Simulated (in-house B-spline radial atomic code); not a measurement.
One electron outside the [Xe] 4f14 5d10 core: Ds³¹⁺

Computed with a B-spline radial code for spherical atoms, no-pair Dirac-Coulomb Hamiltonian, finite nucleus. Rungs: frozen-core Dirac-Hartree-Fock (DHF); Brueckner orbitals from the second-order correlation potential; the same with the Coulomb interaction screened by the core and the hole-particle interaction summed; Breit and QED terms from differences of relaxed Dirac-Fock atoms, where computed. Partial waves beyond l = 6 are extrapolated. The tables show a selection of states; those near core-excited levels, with erratic corrections or far from their DHF start are never shown.

Removal energies (eV):

```
state      DHF  second order  screened  Breit + QED    final
5f5/2  852.324       855.969   855.533            -        -
5f7/2  844.313       847.773   847.366            -        -
6s1/2   834.35             ?         ?            ?        ?
6p1/2  785.028       789.624   788.732        -1.55  787.181
6p3/2  705.108             ?         ?            ?        ?
```

(1) What does correlation do to 6s1/2?

(2) What does correlation do to 6p3/2?

Magnetic hyperfine constants per unit nuclear g factor (MHz, nucleus as a uniformly magnetised ball; they apply to isotopes with nuclear spin):

```csv
state,DHF,+ core polarisation,+ Brueckner
6s1/2,1.837e+06,1.93e+06,1.94e+06
6p1/2,732900,769500,776300
6p3/2,26310,30880,31510
```

Answers

(1) It adds 4.353 eV to the removal energy in second order and 3.531 eV with screening; Breit and QED add -1.64 eV, for a final 836.238 eV.

(2) It adds 4.287 eV to the removal energy in second order and 3.4 eV with screening; Breit and QED add -0.68 eV, for a final 707.829 eV.

The calculation behind this needed 5.3 min on one thread (processor not recorded).
